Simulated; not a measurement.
`Cl[BH][GaH2]`. Total charge 0; spin multiplicity 1.

```csv
atom,x (Å),y (Å),z (Å)
Cl1,0.774,2.122,-0.767
B2,0.754,0.376,-0.646
Ga3,-0.663,-0.538,0.580
H4,1.587,-0.180,-1.300
H5,-2.079,-0.953,0.034
H6,-0.373,-0.827,2.099
```

Q: List the harmonic frequencies (cm⁻¹, unscaled) at PBE0-D4/def2-TZVP. (Best estimate.)

A: The calculation gave: 122, 158, 322, 455, 600, 716, 752, 838, 1037, 1950, 1951, 2614.

Q: Is this a minimum?

A: Yes, all 12 modes are real.

Q: Give the ideal-gas thermochemistry at 298.15 K and 1 bar (rigid rotor, harmonic oscillator; point group Cs, symmetry number 1).

A: Zero-point energy 68.9 kJ/mol; H(298) − E = 85.2 kJ/mol; entropy 313.1 J/(mol·K), of which translation 168.5, rotation 107.1, vibration 37.5; G(298) − E = -8.2 kJ/mol.

Q: Rotational constants (cm⁻¹)?

A: 0.9914, 0.06137, 0.05926.

Wall-clock times of runs on this molecule (6 atoms): PBE0-D4/def2-TZVP relaxation, 18 s; PBE0-D4/def2-TZVP vibrational analysis, 61 s. They ran on 2 threads of Arm Neoverse V1. The hosts were shared, and the program was a development build.
